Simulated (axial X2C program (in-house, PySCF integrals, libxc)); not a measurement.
**LvCl⁻: cheaper levels and CCSD(T), with spin–orbit coupling**

Calculated with an in-house all-electron X2C program for linear molecules (integrals from PySCF). Two-component (2c) means X2C with spin–orbit coupling and atomic mean-field two-electron Coulomb and Gaunt terms. Basis: Lv dyall-acv3z [15s17p12d9f1g], Cl dyall-av3z [9s8p3d2f] (cores contracted in-house); Gaussian nuclei, density fitting, unrestricted open shells. Masses: Lv 293 u (mass number), Cl 34.969 u.

State: Ω = 0 (closed shell); fragments Lv + Cl-.

| level | Re (Å) | ωe (cm⁻¹) | De (eV) |
| --- | --- | --- | --- |
| PBE0 | 2.909 | 178.0 | 0.790 |
| HF | 3.061 | 143.1 | 0.160 |
| MP2 | 2.948 | 170.2 | 0.639 |
| CCSD | 2.981 | 161.1 | 0.692 |
| BLYP | 2.982 | 161.5 | 0.827 |

Correlated methods: 14 electrons correlated (number of frozen shells: Lv 6 s, 5 p, 4 d, 2 f; Cl 2 s, 1 p), 276 virtual spin orbitals or spinors in MP2, 90 natural virtuals in coupled cluster.

CCSD(T), same Hamiltonian and basis:

Re = 2.974 Å, ωe = 163.7 cm⁻¹, De = 0.70 eV; T1 = 0.009 (Lee–Taylor normalisation).

Task: Give the differences from CCSD(T) in the columns below.

Result: 

| level | ΔRe (Å) | Δωe (cm⁻¹) | ΔDe (eV) |
| --- | --- | --- | --- |
| PBE0 | -0.065 | 14.3 | 0.09 |
| HF | 0.087 | -20.6 | -0.54 |
| MP2 | -0.026 | 6.5 | -0.06 |
| CCSD | 0.007 | -2.6 | -0.01 |
| BLYP | 0.008 | -2.2 | 0.13 |

The state is a single determinant with fixed occupations, the lowest that a limited PBE0 search found. The closed shell is kept restricted, so the energy runs too high when the bond is stretched far. De is counted from the lowest determinant-based energies of the atoms at the same level, without counterpoise correction. CCSD and (T) use frozen natural virtuals with an MP2 correction for the truncation; (T) itself is uncorrected, so its De runs slightly low. PBE0 can misorder states that lie within some tenths of an eV, so this need not be the ground state of the molecule. The nearest other 2c determinant of the search, Ω = 2, lies 0.15 eV up at the distance of the search. Without a current term, density functionals place determinants with orbital angular momentum somewhat too high. The highest occupied level of some functionals is positive through self-interaction error; at Hartree–Fock it is bound. With the outer-core shells frozen, correlated bond lengths of heavy atoms tend to come out a few hundredths of an ångström too long. Hartree–Fock gets electron affinities wrong, so its lowest charge split need not be the true one.

Time and hardware: 5 timed runs behind this (inputs of 2 atoms) took 4.4 to 51 s of wall time each (median 11 s), on one thread of Arm Neoverse V2. The hosts were shared with other jobs, which can slow a run.
